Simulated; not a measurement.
Species: Rb II. Configuration: [Ar] 3d10 4s1 4p6 4d1 (not the ground configuration). Calculated with a radial shooting solver on a logarithmic mesh with Libxc functionals: Dirac Kohn-Sham, BP86, spin-unpolarised, spherical densities, finite nucleus; open shells fill j = l - 1/2 first; Fermi nuclear charge, rms radius 4.2036 fm.

Unscreened Slater integrals over Kohn-Sham orbitals (cm^-1). Large and small components are both included. Empty in this configuration: 4d5/2.

F0(4d3/2,4d3/2): 65381
F2(4d3/2,4d3/2): 31448
F0(4d3/2,4p3/2): 81537
F2(4d3/2,4p3/2): 34277
G1(4d3/2,4p3/2): 39067
G3(4d3/2,4p3/2): 23285
F0(4d3/2,4p1/2): 81911
G1(4d3/2,4p1/2): 38222
F0(4d3/2,4s1/2): 84183
G2(4d3/2,4s1/2): 24088
F0(4d3/2,4d5/2): 65125
F2(4d3/2,4d5/2): 31325
G2(4d3/2,4d5/2): 31322
G4(4d3/2,4d5/2): 19883
F0(4p3/2,4p3/2): 118690
F2(4p3/2,4p3/2): 62116
F0(4p3/2,4p1/2): 119890
G2(4p3/2,4p1/2): 62678
F0(4p3/2,4s1/2): 127380
G1(4p3/2,4s1/2): 84798
F0(4p3/2,4d5/2): 81042
F2(4p3/2,4d5/2): 33888
G1(4p3/2,4d5/2): 38448
G3(4p3/2,4d5/2): 22917
F0(4p1/2,4p1/2): 121130
F0(4p1/2,4s1/2): 128910
G1(4p1/2,4s1/2): 86679
F0(4p1/2,4d5/2): 81407
G3(4p1/2,4d5/2): 22415
F0(4s1/2,4s1/2): 138550
F0(4s1/2,4d5/2): 83632
G2(4s1/2,4d5/2): 23604
F0(4d5/2,4d5/2): 64872
F2(4d5/2,4d5/2): 31206
F4(4d5/2,4d5/2): 19809

Time and hardware: the calculation behind this needed 0.1 s of wall time on one thread of Arm Neoverse V2. The host was shared with other jobs.
